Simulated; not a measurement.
All-electron atom: a nucleus of charge 93.2 with 91 electrons in [Rn] 5f5.

Calculated with a radial shooting solver on a logarithmic mesh with Libxc functionals: Dirac Kohn-Sham, PBE, spin-unpolarised, spherical densities, point nucleus; open shells are shared between the two j in proportion to 2j + 1.

Energy parts (hartree):
part                       energy
total                 -29039.8975
kinetic                35906.7956
electron-nucleus      -75221.1048
Hartree                10764.5980
exchange-correlation    -490.1863

Orbitals (lengths in bohr, moments of r in powers of bohr; <r^-3> diverges for s and p1/2):
orbital,occ.,eigenvalue (hartree),<1/r>,<r^-3>,<r^2>
1s1/2,2,-4394.457,126.1,-,0.0002518
2s1/2,2,-825.0879,31.93,-,0.003703
2p1/2,2,-795.6897,31.80,-,0.002547
2p3/2,4,-645.5347,23.13,37040,0.003711
3s1/2,2,-209.4913,11.59,-,0.02397
3p1/2,2,-196.1825,11.48,-,0.02152
3p3/2,4,-161.4629,9.184,9239,0.02763
3d3/2,4,-140.6031,9.088,1646,0.02070
3d5/2,6,-133.6151,8.632,1257,0.02232
4s1/2,2,-54.13942,4.966,-,0.1109
4p1/2,2,-48.12968,4.850,-,0.1105
4p3/2,4,-39.01899,4.063,2454,0.1378
4d3/2,4,-29.51357,3.884,411.3,0.1367
4d5/2,6,-27.84603,3.724,305.6,0.1453
4f5/2,6,-15.34675,3.462,76.01,0.1380
4f7/2,8,-14.90732,3.402,71.02,0.1422
5s1/2,2,-12.45356,2.210,-,0.4735
5p1/2,2,-10.10220,2.096,-,0.5136
5p3/2,4,-7.91471,1.803,586.6,0.6410
5d3/2,4,-4.48732,1.580,81.52,0.8099
5d5/2,6,-4.16296,1.519,59.64,0.8652
6s1/2,2,-2.30902,0.9245,-,2.324
6p1/2,2,-1.63434,0.8162,-,2.925
6p3/2,4,-1.28565,0.6950,89.23,3.850
5f5/2,2.14286,-0.63556,0.9632,6.406,2.424
5f7/2,2.85714,-0.60076,0.9349,5.777,2.594

The highest occupied level is 5f7/2 at -16.347 eV. The density falls to 0.001 e/bohr^3 at r = 3.75 bohr. Summed over all electrons, <r^2> = 56.30 bohr^2, which gives a Langevin (diamagnetic) susceptibility term of -44.6 x 10^-6 cm^3/mol.

The run behind this needed 0.28 s of wall time on one thread (processor not recorded).
